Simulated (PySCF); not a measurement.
# Spinor energies of Fm⁵⁸⁺ (fermium, charge +58)

Start: [Kr] 4d6; 4d3/2 filled at m_j = -3/2, -1/2, +1/2, +3/2; 4d5/2 filled at m_j = +3/2, +5/2. Calculated with PySCF 2.14 in an even-tempered Gaussian basis (16 s from 9.9 bohr⁻², ratio 2.8; 14 p from 13 bohr⁻², ratio 2.8; 9 d from 13 bohr⁻², ratio 2.8; 3 f from 51 bohr⁻², ratio 3): generalised Hartree-Fock with the X2C-1e Hamiltonian and a Gaussian nucleus; one run each with spin-orbit coupling (SO) switched off, then screened by Boettger's factors.

```csv
spinor shell,electrons,"ε, spin-free (eV)","ε, screened SO (eV)",weight of nominal j (screened SO),"rms radius, screened SO (bohr)"
1s1/2,2,-146143.9,-146001.1,1.000,0.0134
2s1/2,2,-31033.4,-30984.5,1.000,0.0543
2p1/2,2,-25671.0,-30058.6,1.000,0.0451
2p3/2,4,-25671.0,-24211.8,1.000,0.0557
3s1/2,2,-10439.3,-10421.0,1.000,0.138
3p1/2,2,-8946.1,-10005.0,1.000,0.130
3p3/2,4,-8946.1,-8576.1,1.000,0.150
3d3/2,4,-7800.0,-7961.7,1.000,0.129
3d5/2,6,-7800.0,-7677.9,1.000,0.134
4s1/2,2,-4749.7,-4742.6,1.000,0.287
4p1/2,2,-4209.3,-4567.8,1.000,0.282
4p3/2,4,-4209.3,-4081.0,1.000,0.316
4d3/2,4,-3774.5,-3821.8,0.998,0.298
4d5/2,2,-3774.5,-3730.3,0.999,0.307
```

```json
{"quantity": "E (hartree)", "spin-free": "-32059.70377", "screened SO": "-32219.04210"}
{"quantity": "M_J", "spin-free": "4", "screened SO": "4"}
{"quantity": "⟨J²⟩", "spin-free": "20.000", "screened SO": "20.002"}
{"quantity": "⟨L²⟩", "spin-free": "6.000", "screened SO": "14.062"}
{"quantity": "⟨S²⟩", "spin-free": "6.000", "screened SO": "2.918"}
```

Each row is a mean over spinors that exchange with the open shell spreads, by up to 29.475 eV (4p3/2).

Breit and QED terms are absent; they matter most for the inner s and p1/2 levels.

Densities and radii are taken from the X2C orbitals without a picture-change correction, which distorts them close to the nucleus.

Without spin-orbit coupling the j labels of p, d and f shells carry no meaning; the spin-free column gives the mean over the occupied spinors of each nl shell.

Of two timed runs behind this, the shorter took 10 s of wall time and the longer 26 s, on one thread of Arm Neoverse N1. The hosts were shared with other jobs. Work shared with other runs, such as the integrals, isn't counted.
